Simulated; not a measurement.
Input (B97M-V/def2-TZVPD):

Input:
```yaml
crystal:
  periodic: [false, false, false]
  atoms:
    - {symbol: Br, position_ang: [-0.00000000, -0.00000000, -1.76654860]}
    - {symbol: B, position_ang: [0.00000000, 0.00000000, 0.00000000]}
    - {symbol: Br, position_ang: [0.00000000, 0.00000000, 1.76654860]}
basis:
  gaussian:
    orbitals: def2-TZVPD
hamiltonian:
  xc: {name: B97M-V}
total_charge: 1
output: {forces: true}
```

End of the output:

```
1005 factors; their error is unknown
mean field: 0.61 GiB planned
mean field evaluation 1: about -140734.4219 eV, gradient 3.1e1 eV
mean field evaluation 2: about -140729.8750 eV, gradient 4.8e1 eV
mean field evaluation 4: about -140737.0164 eV, gradient 1.7e0 eV
mean field evaluation 8: about -140737.0173 eV, gradient 2.5e-2 eV
mean field evaluation 16: about -140737.0088 eV, gradient 2.4e-6 eV
mean field -140737.00881294 eV, -5171.9896789049 hartree, gradient 2.4e-6 eV, S^2 0.000000; 0 other end points of the search recorded, 0 dependent functions left out
the calculation of the forces begins
reference -140737.00886886 eV, -5171.9896809596 hartree; 37, 37 occupied and 114, 114 virtual orbitals, 1005 factors
Total energy: -140737.00886886 eV, -5171.9896809596 hartree
Atom 0 at    -0.000000    -0.000000    -1.766549 Å, force    -0.000000     0.000000     0.265231 eV/Å
Atom 1 at     0.000000     0.000000     0.000000 Å, force     0.000000    -0.000000     0.000000 eV/Å
Atom 2 at     0.000000     0.000000     1.766549 Å, force    -0.000000    -0.000000    -0.265231 eV/Å
Dipole moment:     0.000000     0.000000     0.000000 e Å
```
